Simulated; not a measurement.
A set of 12 reactions (ligand exchange), with CCSD(T)/CBS values in kJ/mol:

| reaction | ΔE |
| --- | --- |
| `C[O][Ga]([SH])[O][SiH3]` + H₂S → `C[O][Ga]([SH])[SH]` + `O[SiH3]` | -19.2 |
| `CO[Si]Cl` + CH₃SH → `CS[Si]Cl` + CH₃OH | 47.3 |
| `O[B](F)[GeH3]` + `[NH2][AlH2]` → `OB(F)[NH][AlH2]` + GeH₄ | -109.2 |
| `C=[C]([AlH2])BO` + `O[SiH2][SiH3]` → `OBO[SiH2][SiH3]` + `C=[CH][AlH2]` | -125.9 |
| `BC(B)[SiH3]` + `N=CO` → `BOC=N` + `BC[SiH3]` | -76.6 |
| `[SiH3][AlH][GeH3]` + `C[NH][InH2]` → `C[N]([GeH3])[InH2]` + `[AlH2][SiH3]` | 20.7 |
| `[CH3][Ta](=[S])([Cl])[Cl]` + NH₃ → `[NH2][Ta](=[S])([Cl])[Cl]` + CH₄ | -116.1 |
| `CN(C)[Si](O)(O)O` + H₂S → `O[Si](O)(O)S` + `CNC` | 4.1 |
| `F[Si](F)(Cl)[S][GeH2][Cl]` + HCl → `F[Si](F)(Cl)Cl` + `[SH][GeH2][Cl]` | -30.5 |
| `O=C(O)[CH2][GeH3]` + `CC(O)=S` → `CC(=S)[O][GeH3]` + `CC(=O)O` | -7.7 |
| `C=C[SiH2]B(O)Cl` + `O[SiH3]` → `C=C[SiH2]O[SiH3]` + `OBCl` | -138.1 |
| `C[SiH2]B(F)Cl` + `OC(F)(F)F` → `FB(Cl)OC(F)(F)F` + `C[SiH3]` | -119.5 |

Calculated with an electronic-structure code (gas phase, PBE0-D4/def2-TZVP geometries, no zero-point term in ΔE). CBS: MP2 limit from def2 TZ/QZ plus the TZ coupled-cluster correction, frozen cores. This one scheme is used for every species. DFT in def2-TZVPP. B3LYP here is the variant with VWN-RPA as its local correlation; programs differ in this. Elements past krypton have def2 core potentials. For Ga, Ge, In, Ta outer-core shells are correlated without core-valence functions, which leaves a few kJ/mol of doubt a bond. Scalar relativity is left out up to krypton. One conformer a species, not always the lowest.

Q: Give the mean, mean absolute and largest difference (level minus CCSD(T)/CBS, kJ/mol) for: PBE-D4, r2SCAN-D4, PBE0-D4, ωB97M-V, r2SCAN, PBE0, B3LYP, HF/def2-TZVPP, MP2/def2-TZVPP, SCS-MP2/def2-TZVPP, CCSD/def2-TZVPP, CCSD(T)/def2-TZVPP, MP2/def2-QZVPP, SCS-MP2/def2-QZVPP. (Best estimate.)

A: The calculation gave: 
```csv
level,mean,mean absolute,largest
PBE-D4,5.1,10.8,23.5
r2SCAN-D4,-0.2,4.0,12.0
PBE0-D4,2.7,7.0,16.5
ωB97M-V,-0.4,2.5,6.8
r2SCAN,-0.6,4.5,13.1
PBE0,1.8,7.8,20.5
B3LYP,-2.7,6.3,15.0
HF/def2-TZVPP,-11.1,16.2,-31.0
MP2/def2-TZVPP,-1.9,3.2,-10.8
SCS-MP2/def2-TZVPP,-3.3,6.2,-11.8
CCSD/def2-TZVPP,-1.2,4.4,9.0
CCSD(T)/def2-TZVPP,-0.3,2.6,5.3
MP2/def2-QZVPP,-1.8,2.7,-9.7
SCS-MP2/def2-QZVPP,-3.3,5.2,-10.7
```

The largest T1 diagnostic in the set is 0.020, for `[NH2][Ta](=[S])([Cl])[Cl]` (customary mark 0.02).

CCSD(T)/CBS is a level of theory with its own doubt, and the functionals carry their triple-zeta basis error, so these figures describe this set and don't rank the functionals.

Wall times of runs on species here (2 to 16 atoms): PBE-D4/def2-TZVPP single point (46 runs), 0.2 to 12 s each on 2 to 4 threads, plus one NVIDIA H100 GPU for 4 of the runs; B97M-V/def2-TZVPP single point (40 runs), 0.55 to 26 s each on 2 to 4 threads, plus one NVIDIA H100 GPU for 2 of the runs; MP2/def2-QZVPP single point (31 runs), 2.5 to 69 s each on 2 to 4 threads, plus one NVIDIA H100 GPU for 6 of the runs; PBE0-D4/def2-TZVP vibrational analysis (40 runs), 1.5 s to 7.1 min each on 2 to 4 threads, plus one NVIDIA H100 GPU for 4 of the runs. They ran on various AMD EPYC, Arm Neoverse and Intel Xeon processors (where recorded). Some hosts and some GPUs were shared, and the program was a development build.
